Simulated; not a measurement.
Consider the ligand exchange at the Si–C bond: `[SiH3]C[O][ZnH]` + `CO[AsH2]` → `CO[AsH][SiH3]` + `C[O][ZnH]`.

Computed with an electronic-structure code on PBE0-D4/def2-TZVP structures; ΔE is electronic, products minus reactants. CCSD(T)/CBS is the MP2 limit (def2-TZVPP, def2-QZVPP) plus CCSD(T) − MP2 in def2-TZVPP, frozen cores. Functionals use def2-TZVPP. B3LYP here is the variant with VWN-RPA as its local correlation; programs differ in this. For As outer-core shells are correlated without core-valence functions, which leaves a few kJ/mol of doubt a bond. Scalar relativity is left out up to krypton. One conformer a species, not always the lowest.

| level | ΔE (kJ/mol) |
| --- | --- |
| r2SCAN-D4 | -29.0 |
| PBE0 | -33.3 |
| B3LYP | -33.3 |
| HF/def2-TZVPP | -34.2 |
| HF/def2-QZVPP | -33.7 |
| MP2/def2-QZVPP | -31.2 |
| SCS-MP2/def2-QZVPP | -30.5 |
| MP2/CBS(def2) | -31.9 |

What does CCSD(T)/CBS give? (Estimate.)

Computed: -29.3 kJ/mol. The listed levels differ from it by 0.3, -4.0, -4.0, -4.9, -4.4, -1.9, -1.2, -2.6 kJ/mol.

Largest T1 diagnostic among the species: 0.017.

In def2-TZVPP, CCSD(T) changes the Hartree–Fock value by +6.0 kJ/mol (the triples alone add +1.4 kJ/mol) and MP2 changes it by +3.5 kJ/mol.

CCSD(T)/CBS has its own doubt, a few kJ/mol and more with outer-core shells, so smaller differences from it don't rank the levels.

Wall-clock times of runs on species here (7 to 11 atoms): PBE0-D4/def2-TZVPP single point (4 runs), 2 to 8 s each on 2 to 4 threads; PBE0-D4/def2-TZVP vibrational analysis (3 runs), 59 s to 13 min each on 2 threads. They ran on AMD EPYC 7R13 or Arm Neoverse V1 (where recorded). Some hosts were shared, and the program was a development build.
